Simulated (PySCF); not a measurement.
# What settings do to a single point of Ac(OH)3

The sound run of Ac(OH)3 (singlet) uses PySCF 2.14.0, RKS PBE, Ac Stuttgart RSC 1997 with ECP60, O def2-SVP, H def2-SVP; non-relativistic Hamiltonian with scalar-relativistic core potentials where named; density fitting; no spin-orbit coupling, grid (50, 194), threshold 1e-8 Eh and 55 cycles, at the relaxed geometry:

```xyz
7

Ac    0.0000    0.0000   -0.6188
O     2.1289    0.0000    0.0454
H     2.9832    0.0000    0.5020
O    -1.0644    1.8437    0.0454
H    -1.4916    2.5836    0.5020
O    -1.0644   -1.8437    0.0454
H    -1.4916   -2.5836    0.5020
```

There Ac1 has a Mulliken charge of 0.80 e and the dipole about the centre of mass is 2.34 D. Each run below changes one thing and starts from free metal ions and neutral atoms unless it says otherwise; with 55 cycles, smearing, a level shift and second-order steps follow where DIIS fails, and their cycles count. Energy shifts count from the sound run. On f atoms grids over 110 angular points are at least (60, 302).

```csv
change,outcome,cycles,energy shift (eV),largest force component (eV/Å),charge on Ac1 (e),dipole about the centre of mass (D)
start from a density of up to 30 smeared cycles (not counted),converged,7,0.0000,0.02,0.80,2.34
threshold 1e-05,converged,7,0.0000,0.02,0.80,2.34
all coordinates × 1.05,converged,9,0.47,1.88,0.85,2.78
cycle limit 5,not converged,5,–,–,–,–
```

(1) How does the run with this change end: grid (10, 14)?

Forces carry noise of the integration grid, about 0.01 to 0.03 eV/Å.

Answers

(1) outcome not converged, cycles 170.

Time and hardware: 7 timed runs behind this (inputs of 7 atoms; 2 unconverged or failed) lasted 2.2 to 59 s of wall time each (median 5.8 s), on 4 threads of Arm Neoverse V2. The hosts were shared with other jobs, which can slow a run.
